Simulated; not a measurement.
An input meant for InMe2I (C2H6IIn) (charge 0, singlet).

```yaml
crystal:
  periodic: [false, false, false]
  atoms:
    - {symbol: In, position_ang: [-0.372919, -0.434575, 0.046388]}
    - {symbol: C, position_ang: [1.974298, -0.663067, -0.121330]}
    - {symbol: H, position_ang: [2.221906, -0.180098, 0.907578]}
    - {symbol: H, position_ang: [2.263265, -0.283807, -0.817434]}
    - {symbol: H, position_ang: [2.146503, -1.744451, 0.004483]}
    - {symbol: C, position_ang: [-1.439943, 1.198427, 0.115152]}
    - {symbol: H, position_ang: [-2.775390, 0.775410, 0.076629]}
    - {symbol: H, position_ang: [-1.409326, 2.030098, -0.796565]}
    - {symbol: H, position_ang: [-1.328995, 2.017077, 0.780900]}
    - {symbol: I, position_ang: [-1.539588, -2.742735, 0.008026]}
basis:
  gaussian: {orbitals: def2-SVPD}
hamiltonian: {xc: {name: wB97X}, pseudopotentials: {relativity: none}}
scf: {omitted_lower_state_checks: [starts]}
relax: {f_tol: 0.001, max_steps: 2}
```

```sh
$ dft run in.yaml --threads 4 --pin off --events-out ev --progress --plain --max-ram 3916MiB
```

Shortened log:

```
Functional definition: wB97X
1915 factors; integrals over basis functions are off by at most 3.1e-4 eV
611 factors; integrals over basis functions are off by at most 7.5e-7 eV
mean field evaluation 1: about -15438.7378 eV, gradient 4.5e1 eV
mean field evaluation 2: about -15440.6824 eV, gradient 3.7e1 eV
mean field evaluation 4: about -15444.1518 eV, gradient 1.0e0 eV
mean field evaluation 8: about -15444.1626 eV, gradient 3.8e-2 eV
mean field evaluation 16: about -15444.1626 eV, gradient 1.9e-5 eV
mean field -15444.16261818 eV, -567.5625077888 hartree, gradient 1.9e-5 eV, S^2 0.000000; 0 other end points of the search recorded, 0 dependent functions left out
reference -15444.16255933 eV, -567.5625056260 hartree; 32, 32 occupied and 123, 123 virtual orbitals, 1915 factors
relax step   1: F+E_penalty+E_count = -15444.16261818 eV  Δ(F+E_penalty+E_count) = +0.000e0 eV  max|allowed force component| = 1.801e1 eV/Å  Δτ_max = 0.0000 Å  (28 SCF iters, accepted)
1915 factors; integrals over basis functions are off by at most 5.1e-4 eV
611 factors; integrals over basis functions are off by at most 8.6e-7 eV
mean field -15448.01039953 eV, -567.7039111452 hartree, gradient 1.3e-5 eV, S^2 0.000000; 0 other end points of the search recorded, 0 dependent functions left out
reference -15448.01034242 eV, -567.7039090464 hartree; 32, 32 occupied and 123, 123 virtual orbitals, 1915 factors
relax step   2: F+E_penalty+E_count = -15448.01039953 eV  Δ(F+E_penalty+E_count) = -3.848e0 eV  max|allowed force component| = 2.658e0 eV/Å  Δτ_max = 0.1912 Å  (37 SCF iters, accepted)
Error: geometry relaxation did not converge after 2 steps: max|allowed force component| = 2.66e0 eV/Å (threshold 1.0e-3). Raise `relax.max_steps` over both its present limit and 2, loosen `relax.f_tol`, or start from a geometry closer to equilibrium. Where this run's directory can be resumed (`checkpoint.write`), a resume goes on for up to `relax.max_steps` more
```

In this input the relaxation is allowed too few steps for its threshold. The SCF steps converged, but the relaxation ran out of steps.

Run time: the calculation behind this (10 atoms in its input) lasted 18 s of wall time on 4 threads of Arm Neoverse V1. The host was shared, and the program was a development build.
